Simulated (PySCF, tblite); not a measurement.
Isomers of C4H12FPSi2. Level: GFN2-xTB in tblite, geometry and Hessian alike; calculated harmonic values, unscaled, isolated species. Against measured fundamentals such values can be off by several per cent, at times by over 20. Modes of hydrogen on phosphorus and silicon can be 10 to 20 % off. One conformer each.

Electronic energies: PBE0/pcSseg-1 single points on the GFN2-xTB geometries (PySCF, gas phase).

```tsv
SMILES	electronic energy, lowest = 0 (kJ/mol)
C[SiH2]/C=C(/CF)[SiH2]P	199.9
FCC/C(=C\[SiH3])[SiH2]P	243.1
C=C[SiH2][Si@@](C)(P)CF	189.0
CCC1(CF)[SiH2]P[SiH2]1	136.8
C[SiH2]/C=C(\CF)[SiH2]P	200.2
C=CC[Si@@H](P)C[SiH2]F	0.0
F[C@H]1C[C@H]([SiH2][SiH2]P)C1	217.8
FC[C@@H]1C[C@H]1[SiH2][SiH2]P	220.2
```

**Question.** How do GFN2-xTB zero-point energies change the relative energies?

**Answer.** 
```
                        SMILES  ZPE (kJ/mol)  of it from modes above 1550 cm⁻¹  electronic (kJ/mol)  with ZPE, lowest = 0 (kJ/mol)  lowest mode (cm⁻¹)  rings
        C=CC[Si@@H](P)C[SiH2]F         370.8                             205.9                  0.0                            0.0                  21      0
        CCC1(CF)[SiH2]P[SiH2]1         380.7                             192.9                136.8                          146.7                  32      1
       C=C[SiH2][Si@@](C)(P)CF         371.1                             208.9                189.0                          189.3                   5      0
       C[SiH2]/C=C(/CF)[SiH2]P         362.4                             197.8                199.9                          191.6                  23      0
       C[SiH2]/C=C(\CF)[SiH2]P         363.5                             198.6                200.2                          192.9                  17      0
F[C@H]1C[C@H]([SiH2][SiH2]P)C1         372.7                             187.5                217.8                          219.7                  27      1
 FC[C@@H]1C[C@H]1[SiH2][SiH2]P         370.4                             189.3                220.2                          219.9                  21      1
       FCC/C(=C\[SiH3])[SiH2]P         360.6                             193.4                243.1                          232.9                  28      0
```

The zero-point energies span 20.1 kJ/mol, from `FCC/C(=C\[SiH3])[SiH2]P` to `CCC1(CF)[SiH2]P[SiH2]1`. The order is unchanged.

**Question.** And how do the electronic energies of GFN2-xTB itself compare?

**Answer.** `C=CC[Si@@H](P)C[SiH2]F` 0.0; `CCC1(CF)[SiH2]P[SiH2]1` 80.1; `C=C[SiH2][Si@@](C)(P)CF` 244.8; `C[SiH2]/C=C(/CF)[SiH2]P` 174.3; `C[SiH2]/C=C(\CF)[SiH2]P` 169.8; `F[C@H]1C[C@H]([SiH2][SiH2]P)C1` 123.5; `FC[C@@H]1C[C@H]1[SiH2][SiH2]P` 151.3; `FCC/C(=C\[SiH3])[SiH2]P` 142.5 kJ/mol, lowest = 0. Against the energies above, taken from the same isomer `C=CC[Si@@H](P)C[SiH2]F`, the largest difference is 100.6 kJ/mol.

Wall time of the runs with 20 atoms in the input: PBE0/pcSseg-1 NMR shielding in PySCF (8 runs), 32 s to 2.5 min each. They ran on one thread of various Arm Neoverse and Intel Xeon processors. Each time covers all that its run computed. The hosts were shared, so the times are rough.
